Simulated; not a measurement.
Reactions of CH8O2Si2, SMILES `C[Si](O)(O)[SiH3]`.

Gas-phase electronic energies from the program, PBE0-D4/def2-TZVP geometries. CBS: MP2 limit from def2 TZ/QZ plus the TZ coupled-cluster correction, frozen cores. This one scheme is used for every species. Functionals use def2-TZVPP. Scalar relativity is left out up to krypton. Each species was taken in one conformer, which may not be the lowest.

| reaction | ωB97M-V (kcal/mol) | CCSD/CBS(def2) (kcal/mol) | CCSD(T)/CBS(def2) (kcal/mol) |
| --- | --- | --- | --- |
| `C[Si](O)(O)[SiH3]` + `O[SiH3]` → `[SiH3]O[SiH3]` + `C[SiH](O)O` | -29.2 | -29.9 | -28.8 |
| `C[Si](O)(O)[SiH3]` + `CN([SiH3])[SiH2]Cl` → `C[Si](O)([SiH3])Cl` + `CN([SiH3])[SiH2]O` | -0.9 | -0.6 | -0.7 |
| `C[Si](O)(O)[SiH3]` + `C[O][ZnH]` → `C[SiH](O)[SiH3]` + `C[O][Zn][OH]` | 21.5 | 18.5 | 18.3 |
| `C[Si](O)(O)[SiH3]` + H₂S → `C[Si](O)([SiH3])S` + H₂O | 7.6 | 7.5 | 6.6 |
| `C[Si](O)(O)[SiH3]` + H–F → `O[Si](O)(F)[SiH3]` + CH₄ | -40.5 | -40.2 | -39.5 |
| `C[Si](O)(O)[SiH3]` → `O[SiH2]C(O)[SiH3]` | 52.0 | 54.0 | 53.7 |
| `C[Si](O)(O)[SiH3]` + H₂O → `C[Si](O)(O)O` + SiH₄ | -34.4 | -33.2 | -32.4 |
| `C[Si](O)(O)[SiH3]` + `C=C` → `C=C[Si](O)(O)[SiH3]` + CH₄ | -3.4 | -3.0 | -3.5 |
| `C[Si](O)(O)[SiH3]` + `O[SiH3]` → `O[Si](O)([SiH3])O[SiH3]` + CH₄ | -33.9 | -34.7 | -34.3 |
| `C[Si](O)(O)[SiH3]` + `CO[SiH](Cl)O[SiH3]` → `[SiH3]O[SiH](Cl)O[SiH3]` + `C[Si](C)(O)O` | -53.3 | -53.8 | -53.2 |

Largest T1 diagnostic: 0.017, for `C[O][Zn][OH]`.

Wall times of runs on species here (2 to 14 atoms): PBE0-D4/def2-TZVPP single point (25 runs), 0.15 to 11 s each on 2 to 4 threads, plus one NVIDIA H100 GPU for 6 of the runs; PBE0-D4/def2-TZVP vibrational analysis (17 runs), 0.8 s to 3.6 min each on 2 to 4 threads. They ran on various AMD EPYC and Arm Neoverse processors (where recorded). Some hosts and some GPUs were shared, and the program was a development build.
